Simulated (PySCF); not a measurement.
Someone meant to run HF/6-31G run with PySCF on O2Ti (SMILES [O]=[Ti]=[O]), singlet, geometry from GFN2-xTB (such geometries of metal compounds can be far from the true shape).

Input for PySCF:
```python
from pyscf import gto, scf

mol = gto.M(
    atom='''
Ti    0.23899428    0.04573060    0.28655580
O     0.69526851    0.11672313   -1.27662119
0    -1.35250277   -0.24248227    0.48859274
''',
    basis='6-31g',
    charge=0,
    spin=0,
    verbose=3,
)

mf = scf.RHF(mol)
mf.kernel()
mf.analyze()
```

The log (banner, timings and long lists left out):

```
Traceback (most recent call last):
  File "site-packages/pyscf/gto/basis/__init__.py", line 718, in load
  File "site-packages/pyscf/gto/basis/parse_nwchem.py", line 102, in load
pyscf.lib.exceptions.BasisNotFoundError: Basis set not found for X

During handling of the above exception, another exception occurred:

Traceback (most recent call last):
  File "site-packages/pyscf/gto/basis/__init__.py", line 737, in load
  File "site-packages/basis_set_exchange/api.py", line 235, in get_basis
  File "site-packages/basis_set_exchange/misc.py", line 226, in expand_elements
  File "site-packages/basis_set_exchange/misc.py", line 43, in _Z_from_str
  File "site-packages/basis_set_exchange/lut.py", line 241, in element_Z_from_sym
  File "site-packages/basis_set_exchange/lut.py", line 171, in element_data_from_sym
KeyError: "No element data for symbol 'X'"

During handling of the above exception, another exception occurred:

Traceback (most recent call last):
  File "input.py", line 3, in <module>
  File "site-packages/pyscf/gto/mole.py", line 119, in M
  File "site-packages/pyscf/gto/mole.py", line 2563, in build
  File "site-packages/pyscf/gto/mole.py", line 458, in format_basis
  File "site-packages/pyscf/gto/mole.py", line 493, in converter
  File "site-packages/pyscf/gto/mole.py", line 486, in load
  File "site-packages/pyscf/gto/basis/__init__.py", line 740, in load
pyscf.lib.exceptions.BasisNotFoundError: Basis set not found for X in 6-31g
```

Problem. Diagnose this run.

Solution. The element symbol of atom 3 was typed as 0. The run stops with an error: `pyscf.lib.exceptions.BasisNotFoundError: Basis set not found for X in 6-31g`. Mend: type O.
```diff
     atom='''
-Ti    0.23899428    0.04573060    0.28655580
-O     0.69526851    0.11672313   -1.27662119
-0    -1.35250277   -0.24248227    0.48859274
+Ti    0.238994    0.045731    0.286556
+O     0.695269    0.116723   -1.276621
+O    -1.352503   -0.242482    0.488593
 ''',
```
The mended run converges to -997.97430 Eh.
